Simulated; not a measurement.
Reactions of `BC[SiH](N)Cl`.

Isolated molecules relaxed with PBE0-D4/def2-TZVP; ΔE leaves out vibrations. CCSD(T)/CBS adds triple-zeta CCSD(T) − MP2 to the extrapolated MP2 energy (def2 sets, frozen cores). This one scheme is used for every species. DFT in def2-TZVPP. For Br outer-core shells are correlated without core-valence functions, which leaves a few kJ/mol of doubt a bond. Scalar relativity is left out up to krypton. Each species was taken in one conformer, which may not be the lowest. Close contacts that the SMILES don't draw, and that count in the energies: Br···B 2.32 Å in `BCBr`.

```
                                                                  reaction  ωB97X-V (eV)  HF/CBS(def2) (eV)  B2PLYP (eV)
                           `BC[SiH](N)Cl` + `C=N` → `C=N[SiH](N)Cl` + `BC`         -0.31              -0.46        -0.36
                 `BC[SiH](N)Cl` + `O[SiH2]F` → `BO[SiH2]F` + `C[SiH](N)Cl`         -1.21              -1.39        -1.27
                       `BC[SiH](N)Cl` + `C=CCl` → `C=C[SiH](N)Cl` + `BCCl`          0.28               0.14         0.28
                               `BC[SiH](N)Cl` + H₂O → `N[SiH](O)Cl` + `BC`         -0.95              -1.19        -1.01
                 `BC[SiH](N)Cl` + `N[SiH2]S` → `N[SiH2]S[SiH](N)Cl` + `BC`         -0.60              -0.49        -0.56
`BC[SiH](N)Cl` + `[OH][Al]([OH])[F]` → `B[O][Al]([OH])[F]` + `C[SiH](N)Cl`         -1.27              -1.50        -1.34
                   `BC[SiH](N)Cl` + `N[SiH3]` → `N[SiH](Cl)N[SiH3]` + `BC`         -0.61              -0.73        -0.63
                            `BC[SiH](N)Cl` + Br₂ → `N[SiH](Cl)Br` + `BCBr`         -1.24              -1.19        -1.27
                 `BC[SiH](N)Cl` + `OB[SiH3]` → `BOB[SiH3]` + `C[SiH](N)Cl`         -0.94              -1.18        -0.99
                     `BC[SiH](N)Cl` + `CC(C)N` → `BNC(C)C` + `C[SiH](N)Cl`         -1.44              -1.43        -1.50
```

Problem. Give the CCSD(T)/CBS values in the same order. (Estimate.)

Solution. The program gave: -0.30, -1.20, 0.27, -0.90, -0.59, -1.26, -0.62, -1.33, -0.94, -1.44 eV.

Largest T1 diagnostic: 0.014, for `OB[SiH3]`.

Wall times of runs on species here (2 to 15 atoms): PBE0-D4/def2-TZVPP single point (25 runs), 0.2 to 4.1 s each on 2 to 4 threads, plus one NVIDIA H100 GPU for one of the runs; PBE0-D4/def2-TZVP vibrational analysis (22 runs), 0.8 s to 2.9 min each on 2 to 4 threads, plus one NVIDIA H100 GPU for one of the runs. They ran on various AMD EPYC, Arm Neoverse and Intel Xeon processors (where recorded). Some hosts and some GPUs were shared, and the program was a development build.
